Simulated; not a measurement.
The erbium ion Er2+, 66 electrons, occupied as [Kr] 4d10 4f12 5s1 5p6 6s1 (not the ground configuration).

All-electron calculation, Dirac Kohn-Sham, BP86, spin-unpolarised, spherical densities, finite nucleus; open shells fill j = l - 1/2 first; Fermi nuclear charge, rms radius 5.2516 fm. Program: a radial shooting solver on a logarithmic mesh with Libxc functionals.

Energy parts (hartree):
part                       energy
total                 -13097.5297
kinetic                14452.7029
electron-nucleus      -32353.5375
Hartree                 5083.6882
exchange-correlation    -280.3833

Orbitals (lengths in bohr, moments of r in powers of bohr; r(90%) holds 90 % of the orbital's charge):
orbital,occ.,eigenvalue (hartree),r(90%),<r^2>
1s1/2,2,-2106.601,0.0369,0.0005679
2s1/2,2,-354.3453,0.134,0.008775
2p1/2,2,-337.6001,0.118,0.006328
2p3/2,4,-303.8914,0.128,0.007547
3s1/2,2,-79.97595,0.330,0.05793
3p1/2,2,-72.61467,0.323,0.05361
3p3/2,4,-65.53505,0.342,0.06045
3d3/2,4,-52.92407,0.314,0.04762
3d5/2,6,-51.37680,0.319,0.04952
4s1/2,2,-16.38992,0.731,0.2920
4p1/2,2,-13.44703,0.754,0.3050
4p3/2,4,-11.85653,0.799,0.3431
4d3/2,4,-7.00945,0.870,0.3880
4d5/2,6,-6.72073,0.886,0.4031
4f5/2,6,-0.90344,1.37,0.8244
4f7/2,6,-0.86285,1.40,0.8603
5s1/2,1,-2.66074,1.79,1.726
5p1/2,2,-1.85073,2.03,2.172
5p3/2,4,-1.64113,2.17,2.495
5d3/2,0,-0.63797,3.40,5.653
5d5/2,0,-0.62128,3.47,5.916
6s1/2,1,-0.63134,4.51,11.12
6p1/2,0,-0.46557,5.32,15.45
6p3/2,0,-0.43764,5.59,17.09

The highest occupied level is 6s1/2 at -17.180 eV. The configuration is held as typed, so some empty levels lie below it. The density falls to 0.001 e/bohr^3 at r = 4.14 bohr. The electron density at the nucleus is 8.728e+05 e/bohr^3.

Time and hardware: the run behind this took 0.25 s of wall time on one thread (processor not recorded).
